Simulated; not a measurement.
H, charge -1, singlet (a gas-phase anion, which may not be bound at this level); CCSD/cc-pVDZ.

A correct input:

Input for the program:
Input:
```yaml
crystal:
  periodic: [false, false, false]
  atoms:
    - {symbol: H, position_ang: [0.00000000, 0.00000000, 0.00000000]}
basis:
  gaussian:
    orbitals: cc-pVDZ
total_charge: -1
magnetization: {spin_polarized: false}
correlation: {method: ccsd}
```

It converges to -0.46986 Eh.

Edit:
```diff
   gaussian:
-    orbitals: cc-pVDZ
+  orbitals: cc-pVDZ
 total_charge: -1
```

Task: What does the program do after this edit?

Result: The block under gaussian lost its indent. The program stops before any SCF cycle: `Error: YAML parse error: error: line 6 column 11: 'gaussian:' is empty; name the basis at 'orbitals', or remove the key`.

Edit:
```diff
 total_charge: -1
-magnetization: {spin_polarized: false}
+magnetization: {spin_polarized: true, initial_magnetization: 1}
 correlation: {method: ccsd}
```

Task: What does the program do after this edit?

Result: initial_magnetization was given the multiplicity, not the unpaired electrons. The program stops before any SCF cycle: `Error: a molecule whose nuclei and cores have a total charge of 1 cannot have a net charge of -1 together with 1 unpaired electrons`.

Edit:
```diff
   gaussian:
-    orbitals: cc-pVDZ
+    orbital: cc-pVDZ
 total_charge: -1
```

Task: What happens when this is run?

Result: A key is misspelt. The program stops before any SCF cycle: `Error: YAML parse error: error: line 7 column 5: unknown field 'orbital', expected one of orbitals, fitting, final_grid, nuclear_model, ghost_atoms, point_charges, symmetry_tolerance_ang, pivot_positions_ang, initial_orbitals, maximum_overlap, occupation`.
